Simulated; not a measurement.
Excited configurations of Fr2+: one electron is placed in a higher orbital outside [Hg] 6p4. The ground configuration is [Hg] 6p5. Calculated with a radial shooting solver on a logarithmic mesh with Libxc functionals: Dirac Kohn-Sham, PBE, spin-unpolarised, spherical densities, finite nucleus; open shells fill j = l - 1/2 first; Fermi nuclear charge, rms radius 5.6951 fm. Excitation = E - E(ground); binding = E(ion) - E, where the ion is the core of charge +3; n* = 3/sqrt(2 binding) in atomic units, and the quantum defect is n - n*.

[
 {"outer orbital": "5f5/2", "excitation (eV)": "18.420", "binding (eV)": "11.700", "quantum defect": "1.765", "eigenvalue (eV)": "-7.708", "<r> (bohr)": "2.796"},
 {"outer orbital": "6d3/2", "excitation (eV)": "14.273", "binding (eV)": "15.846", "quantum defect": "3.220", "eigenvalue (eV)": "-12.430", "<r> (bohr)": "3.193"},
 {"outer orbital": "6f5/2", "excitation (eV)": "23.077", "binding (eV)": "7.043", "quantum defect": "1.830", "eigenvalue (eV)": "-5.704", "<r> (bohr)": "6.835"},
 {"outer orbital": "7s1/2", "excitation (eV)": "13.817", "binding (eV)": "16.302", "quantum defect": "4.259", "eigenvalue (eV)": "-13.674", "<r> (bohr)": "3.956"},
 {"outer orbital": "7p1/2", "excitation (eV)": "17.034", "binding (eV)": "13.085", "quantum defect": "3.941", "eigenvalue (eV)": "-10.917", "<r> (bohr)": "4.608"},
 {"outer orbital": "7d3/2", "excitation (eV)": "21.809", "binding (eV)": "8.310", "quantum defect": "3.161", "eigenvalue (eV)": "-6.966", "<r> (bohr)": "6.721"},
 {"outer orbital": "7f5/2", "excitation (eV)": "25.383", "binding (eV)": "4.737", "quantum defect": "1.916", "eigenvalue (eV)": "-3.950", "<r> (bohr)": "11.29"}
]

The Delta-SCF ionisation energy is 30.120 eV (NIST Atomic Spectra Database: 34 eV, semi-empirical). Self-interaction in the functional shifts the binding energies and quantum defects, so they are the method's values and not measured ones. Spin polarisation and multiplet splitting are left out, so open shells lie too high by an amount that depends on their filling.

Beside tabulated values, note that spin-unpolarised runs miss the spin-polarisation part of the exchange energy of open shells.

Time and hardware: 9 timed runs behind this took 0.19 to 0.21 s of wall time each (median 0.2 s), on one thread (processor not recorded).
